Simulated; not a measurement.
Reaction (substitution at a C–C bond): `CC/C=[CH]/[AlH2]` + `[CH3][SbH][OH]` → `CC[O][SbH][CH3]` + `C=[CH][AlH2]`

Gas-phase electronic energies from the program, PBE0-D4/def2-TZVP geometries. CCSD(T)/CBS adds triple-zeta CCSD(T) − MP2 to the extrapolated MP2 energy (def2 sets, frozen cores). Functionals use def2-TZVPP. def2 core potentials past Kr. For Sb outer-core shells are correlated without core-valence functions, which leaves a few kJ/mol of doubt a bond. One conformer a species, not always the lowest.

Q: Is it downhill or uphill in electronic energy at CCSD(T)/CBS, and by how much? (Estimate.)

A: the program gave: Uphill: ΔE = +56.1 kJ/mol.

Q: What do these levels give: B2PLYP, PBE0, HF/def2-QZVPP, SCS-MP2/def2-QZVPP, MP2/CBS(def2), CCSD/CBS(def2)? (An estimate is asked.)

A: the program gave: B2PLYP 55.7, PBE0 61.2, HF/def2-QZVPP 51.3, SCS-MP2/def2-QZVPP 57.9, MP2/CBS(def2) 62.7, CCSD/CBS(def2) 56.4 kJ/mol.

Largest T1 diagnostic among the species: 0.013.

The D4 term adds −4.9 kJ/mol with B3LYP and −2.8 kJ/mol with PBE0; it sums over pairs of atoms, weighted by their polarisabilities, and B3LYP, whose exchange is more repulsive, gets the larger term.

B3LYP here is the variant with VWN-RPA as its local correlation; programs differ in this.

Wall-clock times of runs on species here (8 to 14 atoms): PBE0-D4/def2-TZVPP single point (4 runs), 2.1 to 3.4 s each on 2 to 4 threads, plus one NVIDIA H100 GPU for one of the runs; PBE0-D4/def2-TZVP vibrational analysis (2 runs), 84 s to 1.8 min each on 2 threads. They ran on various AMD EPYC and Arm Neoverse processors (where recorded). Some hosts and some GPUs were shared, and the program was a development build.
